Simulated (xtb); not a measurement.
AlCl$_{2}$ (SMILES [Cl][Al][Cl]), doublet, geometry from GFN2-xTB (such geometries of metal compounds can be far from the true shape).

xtb was given this input:
```
$ xtb mol.xyz --gfn 0 --uhf 1 --gbsa methanol --json

# file mol.xyz
3

Al     0.00160221     0.63542259     0.02351302
Cl     1.85128917    -0.24859337     0.01717242
Cl    -1.85251440    -0.23731802    -0.03515296
```

Task: What does this run give for the total energy, partial charges in atom order?

Result: 
- total energy = -9.886614 Ha
- partial charges in atom order = Al1 0.39, Cl2 -0.20, Cl3 -0.20
